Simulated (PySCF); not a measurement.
Order these species by their calculated properties.

Species are written as SMILES; each is one conformer at its optimised geometry, gas phase, non-relativistic unless stated; the electronic structure was computed with PySCF and density fitting.

The conformers computed, where there is a choice (atom-mapped SMILES and torsion angles):
- `[CH3:1][NH:2][C:3](=[O:4])[C@H:5]([F:6])[CH:7]1[CH2:8][CH2:9]1`: C1–N2–C3–O4 1°, N2–C3–C5–F6 14°, C3–C5–C7–C8 89°
- `[CH2:1]=[CH:2][C@@H:3]1[O:4][C:5](=[O:6])[C:7](=[O:8])[O:9][C@@H:10]1[CH3:11]`: C1–C2–C3–O4 12°
- `[CH3:1]/[N:2]=[CH:3]/[c:4]1[cH:5][cH:6][cH:7][c:8]([C:9]#[N:10])[cH:11]1`: N2–C3–C4–C5 0°
- `[CH2:1]=[CH:2][c:3]1[cH:4][cH:5][n:6][n:7][c:8]1[CH:9]([CH3:10])[CH3:11]`: C1–C2–C3–C4 -38°, N7–C8–C9–C10 -77°
- `[CH2:1]=[CH:2][CH2:3][P+:4]([CH3:5])([CH3:6])/[CH:7]=[CH:8]/[CH3:9]`: C1–C2–C3–P4 -117°, C2–C3–P4–C5 179°, C3–P4–C7–C8 121°
- `[CH3:1][P@@H+:2]([CH:3]1[CH2:4][CH2:5][CH2:6]1)[CH:7]1[CH2:8][CH2:9]1`: C1–P2–C3–C4 -73°, C1–P2–C7–C8 142°
- `[O:1]=[C:2]([CH2:3][CH2:4][S-:5])[C:6]([F:7])([F:8])[F:9]`: O1–C2–C3–C4 81°, C2–C3–C4–S5 -179°, O1–C2–C6–F7 7°
- `[F:1]/[CH:2]=[CH:3]/[O:4]/[CH:5]=[C:6](\[F:7])[O:8][CH:9]([F:10])[F:11]`: C2–C3–O4–C5 178°, C3–O4–C5–C6 178°, C5–C6–O8–C9 -128°, C6–O8–C9–F10 -166°

The conformers of `CC[P@H+](C)C1=CCCC1` aren't listed.

Question: Rank by dipole moment, lowest first (PBE0/pcSseg-1 at GFN2-xTB geometries).
A. `Cc1cc(F)[nH]n1`
B. `C=C[C@@H]1OC(=O)C(=O)O[C@@H]1C`
C. `N#Cc1ccccc(=O)c1`
D. `C/N=C/c1cccc(C#N)c1`
E. `CNC(=O)[C@H](F)C1CC1`

Answer: A (0.53 D), E (2.39 D), D (4.20 D), C (5.20 D), B (6.44 D).

Question: Rank by HOMO energy, highest first (PBE0/pcSseg-1 at GFN2-xTB geometries).
A. `CC1=NNC(F)=C1`
B. `CNC(=O)[C@H](F)C1CC1`
C. `C=Cc1ccnnc1C(C)C`
D. `C=C[C@@H]1OC(=O)C(=O)O[C@@H]1C`
E. `C=CC[P+](C)(C)/C=C/C`
F. `C[P@@H+](C1CCC1)C1CC1`
G. `CC[P@H+](C)C1=CCCC1`

Answer: C (-6.47 eV), A (-7.11 eV), B (-7.36 eV), D (-8.05 eV), E (-11.42 eV), G (-11.52 eV), F (-12.68 eV).

By how much do the two ends of that ranking differ?

By 6.21 eV, between `C=Cc1ccnnc1C(C)C` and `C[P@@H+](C1CCC1)C1CC1`.

Question: Rank by smallest rotational constant, highest first (GFN2-xTB).
A. `[SiH2-]F`
B. `O=C(CC[S-])C(F)(F)F`
C. `C=Cc1ccnnc1C(C)C`
D. `C=C[C@@H]1OC(=O)C(=O)O[C@@H]1C`
E. `N#Cc1ccccc(=O)c1`
F. `F/C=C/O/C=C(\F)OC(F)F`

Answer: A (13.376 GHz), D (0.950 GHz), E (0.743 GHz), C (0.689 GHz), B (0.622 GHz), F (0.321 GHz).

Give the two extremes of that set in cm⁻¹.

`F/C=C/O/C=C(\F)OC(F)F`: 0.0107 cm⁻¹; `F[SiH2-]`: 0.4462 cm⁻¹.

Question: Rank by HOMO–LUMO gap, lowest first (PBE0/pcSseg-1 at GFN2-xTB geometries).
A. `C1CCCC=1[P@H+](CC)C`
B. `Cc1cc(F)[nH]n1`
C. `C[P@@H+](C1CCC1)C1CC1`
D. `C=CC1=C(C(C)C)N=NC=C1`
E. `C=C[C@@H]1OC(=O)C(=O)O[C@@H]1C`

Answer: D (4.78 eV), E (6.26 eV), A (6.71 eV), B (7.88 eV), C (9.05 eV).

By how much do the two ends of that ranking differ?

By 4.27 eV, between `C[P@@H+](C1CCC1)C1CC1` and `C=Cc1ccnnc1C(C)C`.

Run times: 12 timed runs behind this (PBE0/pcSseg-1 NMR shielding; inputs of 4 to 25 atoms) took 2.6 s to 3.4 min of wall time each (median 54 s), on one thread of various Arm Neoverse and Intel Xeon processors (where recorded). Some hosts were shared with other jobs.
